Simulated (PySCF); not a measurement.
In(Cl)2(OH)(SH2) (Cl₂H₃InOS), SMILES S.[OH][In]([Cl])[Cl] (of its parts, which are bonded in the computed structure), neutral, multiplicity 1.

The structure is a stationary point at B3LYP-D3(BJ)/def2-SVP. The structure was generated by enumeration; whether it is a known compound was not checked. The def2 effective core potentials stand for the cores of In; spin–orbit coupling is left out. The values are those of a single conformer.

Computed with PySCF with ωB97X/def2-TZVP.

The molecule is in vacuum.

Q: Estimate the frontier levels, gap, dipole moment and polarisability. (An estimate is asked for; the answer gives what the named calculation found.)

A: 
* **highest occupied level**: -11.20 eV
* **lowest empty level**: -0.14 eV
* **orbital gap**: 11.06 eV
* **dipole moment**: 3.27 D
* **quadrupole, principal values (traceless, Buckingham form, about the centre of nuclear charge)**: -10.89, -3.63, 14.52 D·Å
* **mean static polarisability**: 83.1 bohr³ (12.31 Å³)
* **polarisability, principal values**: 71.1, 85.9, 92.2 bohr³
